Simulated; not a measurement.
Yb4+, 66 electrons, occupied as [Xe] 4f11 6p1 (not the ground configuration). Calculated with a radial shooting solver on a logarithmic mesh with Libxc functionals: scalar-relativistic Kohn-Sham, PBE, spin-polarised, spherical densities, finite nucleus; open shells are filled with parallel spins first (spin-orbit coupling, left out, can overturn this in heavy ions); Fermi nuclear charge, rms radius 5.3108 fm.

Unscreened Slater integrals over Kohn-Sham orbitals (eV). They are taken over the spin-up orbitals.

| integral | value |
|---|---|
| F0(6p,6p) | 8.1886 |
| F2(6p,6p) | 4.5274 |
| F0(6p,4f) | 10.800 |
| F2(6p,4f) | 1.6067 |
| G2(6p,4f) | 0.42924 |
| G4(6p,4f) | 0.39674 |
| F0(6p,5p) | 10.132 |
| F2(6p,5p) | 2.9385 |
| G0(6p,5p) | 0.58273 |
| G2(6p,5p) | 0.81179 |
| F0(6p,5s) | 10.306 |
| G1(6p,5s) | 0.95728 |
| F0(4f,4f) | 37.631 |
| F2(4f,4f) | 18.140 |
| F4(4f,4f) | 11.432 |
| F6(4f,4f) | 8.2387 |
| F0(4f,5p) | 22.810 |
| F2(4f,5p) | 7.5775 |
| G2(4f,5p) | 3.4706 |
| G4(4f,5p) | 2.7892 |
| F0(4f,5s) | 25.371 |
| G3(4f,5s) | 4.2011 |
| F0(5p,5p) | 18.826 |
| F2(5p,5p) | 10.213 |
| F0(5p,5s) | 19.997 |
| G1(5p,5s) | 13.454 |
| F0(5s,5s) | 21.497 |

Derived for the open shells (J is the average intra-shell exchange parameter used in DFT+U). 4f: F4/F2 = 0.630, F6/F2 = 0.454, J = (286 F2 + 195 F4 + 250 F6)/6435 = 1.473 eV. 6p: J = F2/5 = 0.9055 eV.

The run behind this took 0.21 s (wall time) on one thread (processor not recorded).
